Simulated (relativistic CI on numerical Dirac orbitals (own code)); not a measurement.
Sensitivity of the levels of Ds XXXIX to α and to the nuclear radius

Calculated at this level of theory: Dirac-Coulomb-Breit CI, orbitals from a KLI potential per configuration, derivatives by finite differences, unscaled Slater integrals, QED left out (own radial code, finite nucleus).

Configurations in the expansion (outside the closed core [Kr] 4d10 4f14 5s2): 5p⁶5d⁴, 5p⁶5d³5f, 5p⁵5d⁵, 5p⁶5d²5f², 5p⁶5d²6s². Levels of other configurations are missing.

With x = (α/α₀)² − 1 an excitation energy changes as ω = ω₀ + qx; K = 2q/ω₀ is the relative enhancement. Terms are leading LS components, so labels can repeat. The field-shift factor is F = δν/δ⟨r²⟩ for the transition from the lowest level.

Lowest level 5p⁶5d⁴ ³P0.

```
     Level  ω₀ (cm⁻¹)  q (cm⁻¹)     K  F (GHz/fm²)
5p⁶5d⁴ ⁵D1     261460    292000  2.23         95.8
5p⁶5d⁴ ³F4     298444    291100  1.95         98.7
5p⁶5d⁴ ⁵D2     305042    296100  1.94          101
5p⁶5d⁴ ³F3     313645    294400  1.88          101
5p⁶5d⁴ ⁵D2     546404    579400  2.12          192
5p⁶5d⁴ ⁵D0     546503    583300  2.13          194
5p⁶5d⁴ ³H4     558763    584000  2.09          195
5p⁶5d⁴ ⁵D3     561660    584400  2.08          195
5p⁶5d⁴ ³H5     575672    581900  2.02          195
5p⁶5d⁴ ³D1     585083    585700     2          197
5p⁶5d⁴ ¹I6     586933    581900  1.98          196
5p⁶5d⁴ ³F3     593627    580800  1.96          197
5p⁶5d⁴ ³G4     599119    583600  1.95          198
```

At this charge energies of transitions that change n are usually good to better than 1 %, and those within a shell (Δn = 0) to a few per cent. Terms inside the open d or f shell come out 10 to 20 % too wide with unscaled integrals.
